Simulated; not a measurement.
All-electron atom: Pu in [Rn] 5f6 7s1 7p1 (not the ground configuration).

Calculated with a radial shooting solver on a logarithmic mesh with Libxc functionals: Dirac Kohn-Sham, PBEsol, spin-unpolarised, spherical densities, point nucleus; open shells fill j = l - 1/2 first.

Energy parts (eV):
| part | energy |
|---|---|
| total | -807765.89 |
| kinetic | 1003745.33 |
| electron-nucleus | -2098597.25 |
| Hartree | 300453.42 |
| exchange-correlation | -13367.39 |

Orbitals (lengths in bohr, moments of r in powers of bohr; <r^-3> diverges for s and p1/2; r(max) is where P^2 peaks; r(90%) holds 90 % of the orbital's charge):
| orbital | occ. | eigenvalue (eV) | r(90%) | r(max) | <r> | <r^-3> | small-component weight |
|---|---|---|---|---|---|---|---|
| 1s1/2 | 2 | -122064.4 | 0.0245 | 0.007796 | 0.01320 | - | 1.34e-01 |
| 2s1/2 | 2 | -22981.63 | 0.0866 | 0.04694 | 0.05463 | - | 3.18e-02 |
| 2p1/2 | 2 | -22169.70 | 0.0749 | 0.03331 | 0.04413 | - | 3.19e-02 |
| 2p3/2 | 4 | -17906.81 | 0.0889 | 0.04251 | 0.05464 | 38200 | 2.67e-02 |
| 3s1/2 | 2 | -5839.589 | 0.210 | 0.1326 | 0.1424 | - | 1.09e-02 |
| 3p1/2 | 2 | -5471.771 | 0.202 | 0.1227 | 0.1337 | - | 1.09e-02 |
| 3p3/2 | 4 | -4483.933 | 0.229 | 0.1409 | 0.1525 | 9563 | 9.36e-03 |
| 3d3/2 | 4 | -3908.793 | 0.204 | 0.1081 | 0.1313 | 1706 | 9.25e-03 |
| 3d5/2 | 6 | -3710.909 | 0.211 | 0.1130 | 0.1369 | 1296 | 8.88e-03 |
| 4s1/2 | 2 | -1504.979 | 0.443 | 0.2949 | 0.3090 | - | 4.00e-03 |
| 4p1/2 | 2 | -1338.512 | 0.445 | 0.2907 | 0.3070 | - | 3.90e-03 |
| 4p3/2 | 4 | -1078.067 | 0.497 | 0.3259 | 0.3441 | 2553 | 3.31e-03 |
| 4d3/2 | 4 | -815.2133 | 0.503 | 0.3133 | 0.3399 | 429.4 | 3.10e-03 |
| 4d5/2 | 6 | -767.6824 | 0.519 | 0.3233 | 0.3509 | 317.2 | 2.96e-03 |
| 4f5/2 | 6 | -421.7384 | 0.523 | 0.2734 | 0.3380 | 79.37 | 2.62e-03 |
| 4f7/2 | 8 | -409.1204 | 0.530 | 0.2778 | 0.3434 | 74.07 | 2.56e-03 |
| 5s1/2 | 2 | -336.0189 | 0.903 | 0.6092 | 0.6397 | - | 1.32e-03 |
| 5p1/2 | 2 | -270.3973 | 0.945 | 0.6256 | 0.6640 | - | 1.22e-03 |
| 5p3/2 | 4 | -207.0633 | 1.06 | 0.6981 | 0.7440 | 617.7 | 1.01e-03 |
| 5d3/2 | 4 | -111.4863 | 1.21 | 0.7506 | 0.8289 | 86.48 | 8.08e-04 |
| 5d5/2 | 6 | -102.0957 | 1.25 | 0.7742 | 0.8573 | 62.84 | 7.62e-04 |
| 5f5/2 | 6 | -3.1899 | 2.35 | 0.9867 | 1.418 | 6.712 | 3.30e-04 |
| 5f7/2 | 0 | -2.1928 | 2.51 | 1.008 | 1.492 | 5.963 | 3.09e-04 |
| 6s1/2 | 2 | -49.6401 | 2.02 | 1.296 | 1.421 | - | 3.13e-04 |
| 6p1/2 | 2 | -30.8333 | 2.31 | 1.416 | 1.596 | - | 2.47e-04 |
| 6p3/2 | 4 | -20.9801 | 2.70 | 1.623 | 1.856 | 90.41 | 1.81e-04 |
| 6d3/2 | 0 | -2.3848 | 5.39 | 2.349 | 3.325 | 4.382 | 5.66e-05 |
| 6d5/2 | 0 | -1.9412 | 5.89 | 2.506 | 3.612 | 2.812 | 4.76e-05 |
| 7s1/2 | 1 | -4.5315 | 5.97 | 3.446 | 4.057 | - | 3.51e-05 |
| 7p1/2 | 1 | -1.9020 | 8.04 | 4.500 | 5.384 | - | 1.82e-05 |
| 7p3/2 | 0 | -1.3226 | 9.40 | 5.259 | 6.294 | 5.362 | 1.33e-05 |

The highest occupied level is 7p1/2 at -1.902 eV. The configuration is held as typed, so some empty levels lie below it. Summed over all electrons, <r^2> = 110.5 bohr^2, which gives a Langevin (diamagnetic) susceptibility term of -87.5 x 10^-6 cm^3/mol. The density falls to 0.001 e/bohr^3 at r = 5.38 bohr.

Time and hardware: the run behind this took 0.27 s of wall time on one thread (processor not recorded).
